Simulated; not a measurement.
A set of 12 reactions (hydrogenolysis), with CCSD(T)/CBS values in kJ/mol:

```csv
reaction,ΔE
`CC(O)(O)O` + H₂ → `OC(O)O` + CH₄,-50.0
`C[O][Mg][CH3]` + H₂ → `[CH3][MgH]` + CH₃OH,111.6
`COCC=S` + H₂ → `COC` + `C=S`,-32.7
`[F][SnH2][I]` + H₂ → `[F][SnH3]` + HI,100.8
`FC[C@@H](F)[C@H](F)CF` + H₂ → `FCCF` + `FCCF`,-40.7
`O=C/C=[CH]/[AlH2]` + H₂ → `C=[CH][AlH2]` + `C=O`,-14.8
`CB(Cl)N=C=O` + H₂ → `CBCl` + `N=C=O`,87.1
`C=C=[CH][GeH3]` + H₂ → `C=C=C` + GeH₄,-19.9
`CC(F)(F)[SeH]` + H₂ → H₂Se + `CC(F)F`,-72.7
`O/C(F)=[CH]\[GeH3]` + H₂ → `C=C(O)F` + GeH₄,-22.7
`FB(F)N[SiH3]` + H₂ → SiH₄ + `NB(F)F`,23.5
`BC(=O)CCl` + H₂ → `BC=O` + `CCl`,-21.2
```

Isolated molecules relaxed with PBE0-D4/def2-TZVP; ΔE leaves out vibrations. CCSD(T)/CBS adds triple-zeta CCSD(T) − MP2 to the extrapolated MP2 energy (def2 sets, frozen cores). This one scheme is used for every species. Double bonds are as drawn, so ΔE can hold a change between cis and trans. Functionals use def2-TZVPP. B3LYP here is the variant with VWN-RPA as its local correlation; programs differ in this. def2 core potentials past Kr. For Ge, I, Mg, Se, Sn outer-core shells are correlated without core-valence functions, which leaves a few kJ/mol of doubt a bond. Scalar relativity is left out up to krypton. One conformer a species, not always the lowest. Close contacts that the SMILES don't draw, and that count in the energies: Cl···B 2.37 Å in `BC(=O)CCl`.

(1) Give the mean, mean absolute and largest difference (level minus CCSD(T)/CBS, kJ/mol) for: PBE-D4, B3LYP-D4, ωB97X-V, ωB97M-V, B2PLYP, PBE, PBE0, SCS-MP2/def2-TZVPP, CCSD/def2-TZVPP, CCSD(T)/def2-TZVPP, HF/def2-QZVPP, MP2/def2-QZVPP, HF/CBS(def2), MP2/CBS(def2). (Best estimate.)

The largest T1 diagnostic in the set is 0.021, for `BC=O` (customary mark 0.02).

CCSD(T)/CBS is a level of theory with its own doubt, and the functionals carry their triple-zeta basis error, so these figures describe this set and don't rank the functionals.

Answers

(1) The program gave:
```tsv
level	mean	mean absolute	largest
PBE-D4	0.3	6.1	-13.4
B3LYP-D4	-3.1	4.4	-8.1
ωB97X-V	-3.7	4.1	-12.9
ωB97M-V	-2.6	3.6	-12.1
B2PLYP	-6.7	6.7	-11.4
PBE	-5.5	6.9	-15.2
PBE0	-8.2	8.3	-18.8
SCS-MP2/def2-TZVPP	-2.2	3.1	-11.5
CCSD/def2-TZVPP	-8.4	8.4	-22.0
CCSD(T)/def2-TZVPP	-3.5	3.7	-18.4
HF/def2-QZVPP	-23.5	23.5	-37.5
MP2/def2-QZVPP	6.1	6.1	9.4
HF/CBS(def2)	-23.5	23.5	-37.5
MP2/CBS(def2)	7.5	7.5	14.8
```

Wall-clock times of runs on species here (2 to 14 atoms): PBE0-D4/def2-TZVPP single point (35 runs), 0.05 to 15 s each on 2 to 4 threads, plus one NVIDIA H100 GPU for one of the runs; wB97X-V/def2-TZVPP single point (35 runs), 0.15 to 15 s each on 2 to 4 threads, plus one NVIDIA H100 GPU for one of the runs; MP2/def2-QZVPP single point (22 runs), 3.6 to 40 s each on 2 to 4 threads, plus one NVIDIA H100 GPU for one of the runs; PBE0-D4/def2-TZVP vibrational analysis (32 runs), 0.15 s to 4.5 min each on 2 to 4 threads. They ran on various AMD EPYC, Arm Neoverse and Intel Xeon processors (where recorded). Some hosts and some GPUs were shared, so the times are rough. The program was a development build.
